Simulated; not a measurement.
Reaction (formal exchange of groups at a B–C bond): `BCN[SiH3]` + `[SiH3]N[SiH3]` → `B[SiH2]N[SiH3]` + `CN[SiH3]`

Gas-phase electronic energies from the program, PBE0-D4/def2-TZVP geometries. CCSD(T)/CBS adds triple-zeta CCSD(T) − MP2 to the extrapolated MP2 energy (def2 sets, frozen cores). This one scheme is used for every species. Functionals use def2-TZVPP. One conformer a species, not always the lowest.

```json
{"level": "B97M-V", "ΔE (eV)": "0.26"}
{"level": "r2SCAN0-D4", "ΔE (eV)": "0.30"}
{"level": "ωB97X-V", "ΔE (eV)": "0.29"}
{"level": "HF/def2-SVP", "ΔE (eV)": "0.31"}
{"level": "MP2/def2-SVP", "ΔE (eV)": "0.33"}
{"level": "CCSD/def2-TZVPP", "ΔE (eV)": "0.26"}
{"level": "CCSD(T)/def2-TZVPP", "ΔE (eV)": "0.26"}
{"level": "MP2/CBS(def2)", "ΔE (eV)": "0.34"}
```

(1) What does CCSD(T)/CBS give? (Best estimate.)

(2) What do rigid-rotor, harmonic-oscillator terms from PBE0-D4/def2-TZVP frequencies (298.15 K, 1 bar) make of the CCSD(T)/CBS value? (An estimate is asked.)

Largest T1 diagnostic among the species: 0.011.

Results:

(1) Computed: +0.28 eV. The listed levels differ from it by -0.02, 0.02, 0.01, 0.03, 0.05, -0.02, -0.02, 0.06 eV.

(2) The calculation gave: ΔZPE = +0.08 eV, ΔH = +0.35 eV, ΔS = -11 J/(mol·K), ΔG = +0.39 eV. Modes under 50 cm⁻¹ make the entropy rough.

Leaving LDA and LC-ωPBE aside and taking each functional with its dispersion term where it has one, the values, not all of them listed here, spread over 0.10 eV, from revPBE-D4 to ωB97M-V. LDA lies +0.10 eV from PBE without D4. From BLYP to BHLYP (50 % exact exchange), in def2-TZVPP and without D4, ΔE moves by +0.04 eV.

CCSD(T)/CBS has its own doubt, a few kJ/mol and more with outer-core shells, so smaller differences from it don't rank the levels.

Wall times of runs on species here (10 to 12 atoms): LC-wPBE/def2-TZVPP single point (3 runs), 2.2 to 4.3 s each; PBE-D4/def2-TZVPP single point (4 runs), 2.1 to 4.6 s each; PBE0-D4/def2-TZVPP single point (4 runs), 2.4 to 5.5 s each; wB97X-V/def2-TZVPP single point (4 runs), 6 to 12 s each; PBE0-D4/def2-TZVP relaxation (4 runs), 33 to 63 s each; PBE0-D4/def2-TZVP vibrational analysis (4 runs), 1.8 to 2.8 min each. They ran on 2 to 4 threads of Arm Neoverse V1 or Intel Xeon 6975P-C (where recorded). Some hosts were shared with other jobs. The program was a development build.
